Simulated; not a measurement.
Species: the nobelium ion No+. Configuration: [Rn] 5f12 6d2 7s1 (not the ground configuration).

All-electron calculation, scalar-relativistic Kohn-Sham, r2SCAN, spin-polarised, spherical densities, finite nucleus; open shells are filled with parallel spins first (spin-orbit coupling, left out, can overturn this in heavy ions); meta-GGA in the generalised Kohn-Sham scheme; Fermi nuclear charge, rms radius 5.9 fm (estimated from 0.836 A^(1/3) + 0.57 fm). Program: a radial shooting solver on a logarithmic mesh with Libxc functionals.

Energy parts (hartree):
| part | energy |
|---|---|
| total | -36545.1488 |
| kinetic | 45166.3406 |
| electron-nucleus | -94483.2852 |
| Hartree | 13342.5882 |
| exchange-correlation | -570.7924 |

Orbitals (lengths in bohr, moments of r in powers of bohr; r(max) is where P^2 peaks):
orbital  occ.  eigenvalue (hartree)    r(max)      <r^2>       <r^4>      <r>
1s up       1             -5516.592  0.006631  0.0001927   1.106e-07  0.01161
1s down     1             -5516.592  0.006631  0.0001927   1.106e-07  0.01161
2s up       1             -1076.838   0.04083   0.002837  0.00001432  0.04869
2s down     1             -1076.836   0.04083   0.002837  0.00001432  0.04869
2p up       3             -857.2190   0.03612   0.002707  0.00001475  0.04691
2p down     3             -857.2171   0.03612   0.002707  0.00001475  0.04691
3s up       1             -281.6019    0.1165    0.01822   0.0005031   0.1260
3s down     1             -281.5843    0.1165    0.01822   0.0005031   0.1260
3p up       3             -221.8703    0.1220    0.02051   0.0006589   0.1328
3p down     3             -221.8512    0.1220    0.02050   0.0006589   0.1328
3d up       5             -178.0340    0.1005    0.01728   0.0005190   0.1217
3d down     5             -178.0184    0.1005    0.01728   0.0005190   0.1216
4s up       1             -76.62041    0.2584    0.08231    0.009653   0.2701
4s down     1             -76.61121    0.2584    0.08233    0.009655   0.2701
4p up       3             -57.14846    0.2812    0.09914     0.01425   0.2955
4p down     3             -57.14291    0.2813    0.09915     0.01424   0.2956
4d up       5             -40.35781    0.2837     0.1072     0.01749   0.3054
4d down     5             -40.35030    0.2838     0.1072     0.01748   0.3054
4f up       7             -23.62919    0.2424     0.1006     0.01742   0.2946
4f down     7             -23.61362    0.2425     0.1006     0.01740   0.2945
5s up       1             -18.29248    0.5250     0.3348      0.1560   0.5474
5s down     1             -18.24398    0.5246     0.3342      0.1555   0.5469
5p up       3             -12.05199    0.5889     0.4333      0.2661   0.6215
5p down     3             -11.98817    0.5884     0.4325      0.2653   0.6209
5d up       5              -6.22417    0.6537     0.5775      0.4988   0.7134
5d down     5              -6.15174    0.6530     0.5770      0.4985   0.7130
6s up       1              -2.98907     1.090      1.581       3.607    1.189
6s down     1              -2.92732     1.090      1.579       3.579    1.189
6p up       3              -1.49682     1.324      2.558       9.952    1.506
6p down     3              -1.43021     1.322      2.498       9.339    1.490
5f up       7              -0.87566    0.7739      1.175       2.819   0.9864
5f down     5              -0.80089    0.7737      1.167       2.734   0.9842
7s up       1              -0.45991     2.748      10.78       170.9    3.105
6d up       2              -0.34853     1.942      7.328       95.71    2.501
7s down     0              -0.33212     2.802      12.00       223.7    3.257
6d down     0              -0.24637     1.877      7.612       113.3    2.523

The highest occupied level is 6d up at -9.484 eV. Spin moment in Bohr magnetons: 5. The spin density at the nucleus is 471.9 e/bohr^3 (1s 2.4, 2s -3.2, 3s -21.1, 4s 31.4, 5s -70.9, 6s 18.5, 7s 514.8). Summed over all electrons, <r^2> = 70.46 bohr^2, which gives a Langevin (diamagnetic) susceptibility term of -55.8 x 10^-6 cm^3/mol. The density falls to 0.001 e/bohr^3 at r = 4.48 bohr.

Run time: the run behind this took 0.47 s of wall time on one thread (processor not recorded).
